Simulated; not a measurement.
Correlation energies from several functionals, in hartree. Species: Zn2+ [Ar] 3d10; Rf4+ [Rn] 5f14; Og [Rn] 5f14 6d10 7s2 7p6; Ag [Kr] 4d10 5s1. Method: non-relativistic Kohn-Sham, exchange-only LDA, spin-polarised, spherical densities, point nucleus; computed with a radial shooting solver on a logarithmic mesh with Libxc functionals. Every spin shell is full or empty, so the densities are truly spherical. Functionals are evaluated on that one density, not self-consistently.

functional     Zn2+     Rf4+       Og       Ag
PW92        -2.5707  -11.042  -12.883  -4.4377
VWN5        -2.5831  -11.085  -12.931  -4.4573
PZ          -2.5663  -11.056  -12.904  -4.4352
PBE         -1.3567  -6.6505  -7.8537  -2.4683
LYP         -1.3719  -5.6488  -6.5797  -2.3631
P86         -1.5350  -7.4358  -8.7804  -2.7976
PW91        -1.4741  -7.1152  -8.3857  -2.6664
AM05        -2.3696  -10.469  -12.232  -4.1290
OP (B88)    -1.3331  -5.5856  -6.4961  -2.2922
revTPSS     -1.3796  -6.6902  -7.9026  -2.5002
SCAN        -1.3639  -6.7086  -7.9073  -2.4746
Tao-Mo      -1.2942  -6.5349  -7.7174  -2.3821

Cost: 4 timed runs behind this needed 0.16 to 0.38 s of wall time each, on one thread (processor not recorded).
